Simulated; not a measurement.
Program: an electronic-structure code. Geometries: PBE0-D4/def2-TZVP. ΔE: electronic, gas phase. CCSD(T)/CBS is the MP2 limit (def2-TZVPP, def2-QZVPP) plus CCSD(T) − MP2 in def2-TZVPP, frozen cores. This one scheme is used for every species. DFT in def2-TZVPP. One conformer a species, not always the lowest.

Reaction (hydrogenolysis of the Si–Si bond): `C=N[SiH](N)[SiH3]` + H₂ → `C=N[SiH2]N` + SiH₄

```json
{"level": "PBE-D4", "ΔE (eV)": "-0.09"}
{"level": "r2SCAN-D4", "ΔE (eV)": "-0.19"}
{"level": "B2PLYP", "ΔE (eV)": "-0.35"}
{"level": "CCSD/def2-TZVPP", "ΔE (eV)": "-0.35"}
{"level": "CCSD(T)/def2-TZVPP", "ΔE (eV)": "-0.29"}
{"level": "HF/CBS(def2)", "ΔE (eV)": "-0.61"}
{"level": "MP2/CBS(def2)", "ΔE (eV)": "-0.25"}
{"level": "CCSD/CBS(def2)", "ΔE (eV)": "-0.32"}
```

Task: What does CCSD(T)/CBS give? (Best estimate.)

Result: The calculation gave: -0.26 eV. The listed levels differ from it by 0.17, 0.07, -0.09, -0.09, -0.03, -0.35, 0.01, -0.06 eV.

Largest T1 diagnostic among the species: 0.013.

From PBE to PBE0 (25 % exact exchange), in def2-TZVPP and without D4, ΔE moves by −0.07 eV. In def2-TZVPP, CCSD(T) changes the Hartree–Fock value by +0.31 eV (the triples alone add +0.06 eV) and MP2 changes it by +0.32 eV. The D4 term adds +0.13 eV with B3LYP and +0.07 eV with PBE0; it sums over pairs of atoms, weighted by their polarisabilities, and B3LYP, whose exchange is more repulsive, gets the larger term.

B3LYP here is the variant with VWN-RPA as its local correlation; programs differ in this.

CCSD(T)/CBS has its own doubt, a few kJ/mol and more with outer-core shells, so smaller differences from it don't rank the levels.

Wall times of runs on species here (2 to 13 atoms): PBE0-D4/def2-TZVPP single point (4 runs), 0.05 to 4.2 s each; r2SCAN-D4/def2-TZVPP single point (4 runs), 0.2 to 6 s each; PBE0-D4/def2-TZVP relaxation (4 runs), 0.15 to 46 s each; CCSD(T)/def2-TZVPP single point (4 runs), 0.1 s to 4.3 min each. They ran on 2 to 4 threads of Arm Neoverse V1 or Intel Xeon Platinum 8488C (where recorded). Some hosts were shared, so the times are rough. The program was a development build.
